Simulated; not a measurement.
`BC(F)Br` → `[BH2]`• + `F[CH]Br`• at 298.15 K and 1 bar (homolysis of the B–C bond).

Computed with an electronic-structure code on PBE0-D4/def2-TZVP structures; ΔE is electronic, products minus reactants. CCSD(T)/CBS is the MP2 limit (def2-TZVPP, def2-QZVPP) plus CCSD(T) − MP2 in def2-TZVPP, frozen cores. This one scheme is used for every species. No spin–orbit coupling; open shells (•) take unrestricted orbitals. For Br outer-core shells are correlated without core-valence functions, which leaves a few kJ/mol of doubt a bond. Scalar relativity is left out up to krypton. Close contacts that the SMILES don't draw, and that count in the energies: Br···B 2.28 Å in `BC(F)Br`.

```csv
species,CCSD(T)/CBS energy (Eh),H − E (kJ/mol),S (J/(mol·K))
`BC(F)Br`,-2737.73143,123.3,302.3
`[BH2]`•,-25.87431,47.8,194.0
`F[CH]Br`•,-2711.67922,56.0,279.7
```

H − E and S are ideal-gas, rigid-rotor, harmonic terms from PBE0-D4/def2-TZVP, for one conformer and one mirror image of each species, with the whole ground term of open shells counted as degenerate. 1 Eh = 2625.50 kJ/mol, R = 8.31446 J/(mol·K).

By hand: ΔE, ΔH, ΔS and ΔG.

ΔE = (-25.87431) + (-2711.67922) − (-2737.73143) = 0.17790 Eh = 467.1 kJ/mol. Δ(H − E) = 47.8 + 56.0 − 123.3 = -19.5, so ΔH = 447.6 kJ/mol. ΔS = 194.0 + 279.7 − 302.3 = 171.4 J/(mol·K). ΔG = 447.6 − 298.15 × (171.4)/1000 = 396.5 kJ/mol.

By hand: the equilibrium constant, and the temperature at which ΔG would vanish if ΔH and ΔS stayed fixed.

log₁₀ K = −ΔG/(RT ln 10) = -69.5. ΔG = 0 at ΔH/ΔS = 2611 K, far beyond where these terms or the molecules hold.

The number of gas molecules changes by +1, which sets the sign of ΔS. A doubt of 5 kJ/mol in ΔE shifts log₁₀ K by 0.9 here. Other conformers and mirror images would add mixing entropy, several J/(mol·K) or more a flexible species. These are equilibria of isolated gas molecules and say nothing of rates. Largest T1 diagnostic: 0.014 (customary marks: 0.02 for closed shells, 0.045 for open ones).

Wall times of runs on species here (3 to 7 atoms): PBE0-D4/def2-TZVPP single point (3 runs), 0.81 to 3.5 s each; CCSD(T)/def2-QZVPP single point, 5.5 s; PBE0-D4/def2-TZVP relaxation (3 runs), 2.3 to 39 s each; MP2/def2-QZVPP single point (2 runs), 8.5 to 22 s each; CCSD(T)/def2-TZVPP single point (3 runs), 1.4 s to 1.7 min each; PBE0-D4/def2-TZVP vibrational analysis (3 runs), 1.7 s to 2 min each. They ran on 2 threads of AMD EPYC 7R13 or Arm Neoverse V1 (where recorded). Some hosts were shared with other jobs. The program was a development build.
